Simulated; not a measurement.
The numbers below are computed, except where a source is named.
Exchange energies: the exact (Fock) value of the Kohn-Sham orbitals and density-functional approximations, as 100 (|E| - |E exact|)/|E exact|, negative where the magnitude is too small. Species: Be [He] 2s2; Rn [Rn]; Ba8+ [Kr] 4d10 5s2; In2+ [Kr] 4d10 5s1; Pd23+ [Ar] 3d5. Code: a radial shooting solver on a logarithmic mesh with Libxc functionals. Model: non-relativistic Kohn-Sham, r2SCAN, spin-polarised, spherical densities, point nucleus; meta-GGA in the generalised Kohn-Sham scheme. Every spin shell is full or empty, so the densities are truly spherical. Functionals are evaluated on that one density, not self-consistently.

functional             Be        Rn      Ba8+      In2+     Pd23+
exact (hartree)  -2.66471  -387.410  -186.098  -153.422  -111.643
LDA                -13.22     -3.73     -4.72     -4.92     -6.05
PBE                 -1.08     -0.39     -0.43     -0.45     -0.62
PBEsol              -5.45     -1.80     -2.21     -2.30     -2.81
RPBE                +0.59     -0.28     -0.24     -0.25     -0.28
PW91                -0.73     -0.01     -0.02     -0.03     -0.20
OPTX                0.00     +1.92     +1.35     +1.20     +0.80
B86b                -0.21     -0.06     -0.02     -0.02     -0.13
G96                 -0.25     +0.42     +0.35     +0.32     +0.21
EV93                +4.78     -0.59     -0.31     -0.29     +0.09
revTPSS             +0.27     -0.94     -0.94     -0.93     -0.93
r2SCAN              -0.22     -0.22     -0.13     -0.10     -0.13
MS2                 +0.56     -0.71     -0.61     -0.59     -0.52
Tao-Mo              +0.60     -0.88     -0.83     -0.82     -0.77
TASK                -1.97     -1.80     -2.19     -2.24     -2.32

Timing: 5 timed runs behind this took 0.15 to 0.37 s of wall time each (median 0.27 s), on one thread (processor not recorded).
